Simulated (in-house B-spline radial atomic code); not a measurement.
The outermost shell (largest non-relativistic mean radius) with and without relativity; Dirac values are averaged over j. Computed with an all-electron radial atomic-structure program (B-spline basis): non-relativistic Hartree-Fock and Dirac-Hartree-Fock, averages of the configuration (point nuclei without relativity, finite nuclei with it).

For ions that NIST doesn't list, the configuration is carried over from the isoelectronic series.

| ion | configuration | outermost shell | radius non-relativistic (bohr) | radius Dirac (bohr) | radius change (%) | level non-relativistic (eV) | level Dirac (eV) | spin-orbit splitting (eV) |
| --- | --- | --- | --- | --- | --- | --- | --- | --- |
| Bk6+ | [Rn] 5f5 | 6p | 1.5706 | 1.4875 | -5.2901 | -97.281 | -102.81 | 17.119 |
| Cf6+ | [Rn] 5f6 | 6p | 1.5497 | 1.4635 | -5.5624 | -98.624 | -104.65 | 18.23 |
| Es6+ | [Rn] 5f7 | 6p | 1.5298 | 1.4405 | -5.8336 | -99.931 | -106.47 | 19.392 |
| Fm6+ | [Rn] 5f8 | 6p | 1.5107 | 1.4185 | -6.1047 | -101.205 | -108.26 | 20.609 |
| Md6+ | [Rn] 5f9 | 6p | 1.4925 | 1.3974 | -6.3763 | -102.448 | -110.04 | 21.885 |
| No6+ | [Rn] 5f10 | 6p | 1.4751 | 1.377 | -6.649 | -103.663 | -111.81 | 23.224 |
| Lr6+ | [Rn] 5f11 | 6p | 1.4583 | 1.3574 | -6.9232 | -104.851 | -113.58 | 24.63 |
| Rf6+ | [Rn] 5f12 | 6p | 1.4422 | 1.3384 | -7.1995 | -106.015 | -115.34 | 26.108 |
| Db6+ | [Rn] 5f13 | 6p | 1.4267 | 1.32 | -7.478 | -107.157 | -117.1 | 27.663 |
| Sg6+ | [Rn] 5f14 | 6p | 1.4118 | 1.3022 | -7.7593 | -108.276 | -118.87 | 29.3 |
| Bh6+ | [Rn] 5f14 6d1 | 6d | 1.6713 | 1.7019 | 1.8333 | -75.660 | -72.844 | 2.3388 |
| Hs6+ | [Rn] 5f14 6d2 | 6d | 1.6218 | 1.6504 | 1.763 | -78.433 | -75.524 | 2.658 |
| Mt6+ | [Rn] 5f14 6d3 | 6d | 1.5756 | 1.6023 | 1.6938 | -81.207 | -78.209 | 2.9982 |
| Ds6+ | [Rn] 5f14 6d4 | 6d | 1.5325 | 1.5575 | 1.6273 | -83.985 | -80.898 | 3.3596 |

Time and hardware: 28 timed runs behind this needed 0.09 to 2.7 s of wall time each (median 0.93 s), on one thread (processor not recorded).
